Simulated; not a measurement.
The numbers below are computed, except where a source is named.
Mean orbital radii <r> (bohr) of the einsteinium ion Es+, [Rn] 5f11 7s1, at several levels of relativity; Dirac values are averaged over j with weights 2j + 1. Spin-unpolarised spherical Kohn-Sham, LDA (Slater exchange, Perdew-Wang correlation), point nucleus unless stated (finite: rms radius 5.8505 fm), a radial shooting solver on a logarithmic mesh with Libxc functionals. A level marked "c x" has the speed of light scaled by that factor and shares open shells by 2j + 1; other Dirac levels either fill j = l - 1/2 first or share by 2j + 1.

[
 {"shell": "3d", "non-rel.": "0.1290", "scalar-rel.": "0.1262", "Dirac, low j first": "0.1262", "Dirac, 2j+1 shares, finite nucleus": "0.1262", "change of magnitude, last against first (%)": "-2.13"},
 {"shell": "4s", "non-rel.": "0.3325", "scalar-rel.": "0.2839", "Dirac, low j first": "0.2837", "Dirac, 2j+1 shares, finite nucleus": "0.2841", "change of magnitude, last against first (%)": "-14.56"},
 {"shell": "4p", "non-rel.": "0.3306", "scalar-rel.": "0.3095", "Dirac, low j first": "0.3067", "Dirac, 2j+1 shares, finite nucleus": "0.3067", "change of magnitude, last against first (%)": "-7.23"},
 {"shell": "4d", "non-rel.": "0.3240", "scalar-rel.": "0.3199", "Dirac, low j first": "0.3201", "Dirac, 2j+1 shares, finite nucleus": "0.3201", "change of magnitude, last against first (%)": "-1.22"},
 {"shell": "4f", "non-rel.": "0.3057", "scalar-rel.": "0.3101", "Dirac, low j first": "0.3107", "Dirac, 2j+1 shares, finite nucleus": "0.3107", "change of magnitude, last against first (%)": "+1.64"},
 {"shell": "5s", "non-rel.": "0.6723", "scalar-rel.": "0.5768", "Dirac, low j first": "0.5776", "Dirac, 2j+1 shares, finite nucleus": "0.5783", "change of magnitude, last against first (%)": "-13.98"},
 {"shell": "5p", "non-rel.": "0.6964", "scalar-rel.": "0.6547", "Dirac, low j first": "0.6503", "Dirac, 2j+1 shares, finite nucleus": "0.6502", "change of magnitude, last against first (%)": "-6.63"},
 {"shell": "5d", "non-rel.": "0.7613", "scalar-rel.": "0.7579", "Dirac, low j first": "0.7597", "Dirac, 2j+1 shares, finite nucleus": "0.7594", "change of magnitude, last against first (%)": "-0.24"},
 {"shell": "6s", "non-rel.": "1.540", "scalar-rel.": "1.274", "Dirac, low j first": "1.279", "Dirac, 2j+1 shares, finite nucleus": "1.280", "change of magnitude, last against first (%)": "-16.86"},
 {"shell": "6p", "non-rel.": "1.747", "scalar-rel.": "1.630", "Dirac, low j first": "1.620", "Dirac, 2j+1 shares, finite nucleus": "1.619", "change of magnitude, last against first (%)": "-7.33"},
 {"shell": "5f", "non-rel.": "1.053", "scalar-rel.": "1.154", "Dirac, low j first": "1.166", "Dirac, 2j+1 shares, finite nucleus": "1.162", "change of magnitude, last against first (%)": "+10.29"},
 {"shell": "7s", "non-rel.": "4.145", "scalar-rel.": "3.490", "Dirac, low j first": "3.496", "Dirac, 2j+1 shares, finite nucleus": "3.500", "change of magnitude, last against first (%)": "-15.56"}
]

Run times: 4 timed runs behind this took 0.19 to 0.3 s of wall time each, on one thread (processor not recorded).
